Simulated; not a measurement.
Geometry optimisation, RKS B3LYP-D4/STO-3G.

The input (input.yaml):

```yaml
crystal:
  periodic: [false, false, false]
  atoms:
    - { symbol: Al, position_ang: [-1.3637, 0.6571, -0.8725] }
    - { symbol: O, position_ang: [-0.0337, -0.6148, 0.2917] }
    - { symbol: C, position_ang: [0.5482, -1.7642, 0.8201] }
    - { symbol: H, position_ang: [-1.4795, 0.2023, -2.3381] }
    - { symbol: H, position_ang: [-2.6173, 1.0652, -0.0819] }
    - { symbol: H, position_ang: [0.5253, 0.5288, 0.1485] }
    - { symbol: "N", position_ang: [0.4936, 1.7807, -0.33] }
    - { symbol: H, position_ang: [1.5131, -1.9603, 0.341] }
    - { symbol: H, position_ang: [0.7034, -1.6475, 1.899] }
    - { symbol: H, position_ang: [-0.1065, -2.6227, 0.6505] }
    - { symbol: H, position_ang: [0.5376, 2.452, 0.4222] }
    - { symbol: H, position_ang: [1.2795, 1.9233, -0.9505] }
basis:
  gaussian: { orbitals: STO-3G }
hamiltonian:
  xc: b3lyp
  dispersion: d4
relax:
  f_tol: 0.15
  max_steps: 25
  restrain:
    - { distance: [0, 6], at: 3.22, k: 30.0 }
    - { distance: [5, 1], at: 2.27, k: 30.0 }
    - { distance: [0, 1], at: 1.87, k: 30.0 }
    - { distance: [5, 6], at: 1.02, k: 30.0 }
```

Launched with:

```bash
$ dft run input.yaml --threads 1 --pin off --max-ram 2048MiB --backend cpu --events-out ev --progress --plain --runs-dir out
```

**Question.** Where does it end, and by what steps?

**Answer.** It converged. The restraints hold the end off the free minimum. Limits of this set-up: minimal basis. After 13 steps the energy has fallen by 0.670 eV (the restraints' own energy left out); H4 moved furthest, 1.11 Å. Parted: Al1–N7. Joined: H6–N7.

```
step  energy less start (eV)  largest force component (eV/Å)  accepted
   0                  0.0000                           6.182       yes
   1                  0.7639                           5.732       yes
   2                  1.1230                           4.199       yes
   3                  1.0347                           3.396       yes
   4                  0.4410                           3.103       yes
   5                 -0.0203                           2.358       yes
   6                 -0.2605                           2.103       yes
   7                 -0.4594                           1.861       yes
   8                 -0.5865                           1.637       yes
   9                 -0.6475                           1.690       yes
  10                 -0.6592                           1.742       yes
  11                 -0.6535                           1.775        no
  12                 -0.6719                           1.702       yes
  13                 -0.6703                           1.733       yes
```

```xyz
12
Properties=species:S:1:pos:R:3
Al -1.618 -0.092 -0.645
O -0.639 -0.505 0.810
C 0.294 -1.597 0.553
H -1.372 -0.824 -1.929
H -2.689 0.918 -0.385
H 0.763 1.260 0.588
N 0.860 1.898 -0.235
H 0.925 -1.467 -0.358
H 0.990 -1.680 1.416
H -0.204 -2.590 0.455
H 0.802 2.858 0.205
H 1.887 1.821 -0.473
```

Whether the end is a true minimum wasn't checked by a vibrational analysis.

Run time: 34 s on 1 thread of Arm Neoverse V1, with other jobs on the host, peak memory 0.14 GiB.
